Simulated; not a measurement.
Mo(CtBu)(OH)3 (C5H12MoO3). Charge 0, multiplicity 1. Geometry PBE-D4/def2-SVP.

Cartesian coordinates in Å:
```
Mo 1.8773 -1.0273 -0.6329
C 0.4144 -0.2319 -0.1527
C -0.8227 0.4639 0.3039
C -2.0581 -0.3326 -0.1733
C -0.8024 0.5341 1.8483
C -0.8460 1.8890 -0.2936
H -2.0884 -0.3967 -1.2802
H -2.9915 0.1638 0.1672
H -2.0440 -1.3638 0.2323
H -1.7146 1.0472 2.2203
H 0.0841 1.0948 2.2053
H -0.7662 -0.4812 2.2906
H -0.8561 1.8558 -1.4019
H 0.0469 2.4637 0.0227
H -1.7526 2.4336 0.0461
O 2.0362 -2.3662 0.7370
H 2.7964 -2.9635 0.5698
O 3.1256 0.4334 -0.5781
H 4.0107 0.1618 -0.9028
O 1.5969 -1.7389 -2.3745
H 0.7543 -1.6389 -2.8535
```

In the def2 sets Mo takes a core potential; there is no spin–orbit coupling. The restricted singlet is unstable towards broken spin symmetry in Hartree–Fock (as tested in another run); at PBE-D4/def2-SVP, PBE-D4/def2-TZVP, PBE0-D4/def2-TZVP, BHLYP-D4/def2-TZVP and others this wasn't settled.

Estimate the orbital energies around the gap (eV) with PBE-D4/def2-SVP, PBE-D4/def2-TZVP, PBE0-D4/def2-TZVP, BHLYP-D4/def2-TZVP, CAM-B3LYP-D4/def2-TZVP.


| orbital | PBE-D4/def2-SVP | PBE-D4/def2-TZVP | PBE0-D4/def2-TZVP | BHLYP-D4/def2-TZVP | CAM-B3LYP-D4/def2-TZVP |
| --- | --- | --- | --- | --- | --- |
| HOMO−9 | -8.56 | -8.67 | -10.23 | -11.76 | -11.73 |
| HOMO−8 | -8.19 | -8.39 | -10.07 | -11.68 | -11.57 |
| HOMO−7 | -8.02 | -8.14 | -9.73 | -11.27 | -11.26 |
| HOMO−6 | -7.98 | -8.09 | -9.55 | -10.98 | -11.01 |
| HOMO−5 | -7.89 | -8.02 | -9.51 | -10.93 | -10.97 |
| HOMO−4 | -7.82 | -7.92 | -9.42 | -10.90 | -10.91 |
| HOMO−3 | -7.43 | -7.60 | -9.14 | -10.63 | -10.61 |
| HOMO−2 | -6.99 | -7.20 | -8.75 | -10.26 | -10.20 |
| HOMO−1 | -5.39 | -5.52 | -6.77 | -7.90 | -8.11 |
| HOMO | -5.19 | -5.34 | -6.59 | -7.73 | -7.93 |
| LUMO | -1.61 | -1.79 | -0.90 | 0.05 | 0.17 |
| LUMO+1 | -1.56 | -1.73 | -0.88 | 0.10 | 0.20 |
| LUMO+2 | -0.95 | -1.12 | -0.40 | 0.11 | 0.23 |
| LUMO+3 | -0.82 | -1.01 | -0.22 | 0.56 | 0.67 |
| LUMO+4 | -0.26 | -0.52 | 0.34 | 1.13 | 1.20 |
| LUMO+5 | -0.13 | -0.33 | 0.51 | 1.27 | 1.37 |

Wall-clock times with 21 atoms in the input: PBE-D4/def2-SVP single point, 6 s; PBE-D4/def2-TZVP single point, 12 s; BHLYP-D4/def2-TZVP single point, 21 s; CAM-B3LYP-D4/def2-TZVP single point, 22 s; PBE0-D4/def2-TZVP single point, 30 s. They ran on 4 threads of Arm Neoverse N1. Launch command: `dft run in.yaml --threads 4 --pin off --events-out ev --progress --plain --max-ram 4787MiB`. The times give a sense of scale, and aren't a controlled comparison. The hosts were shared with other jobs. The program was a development build.
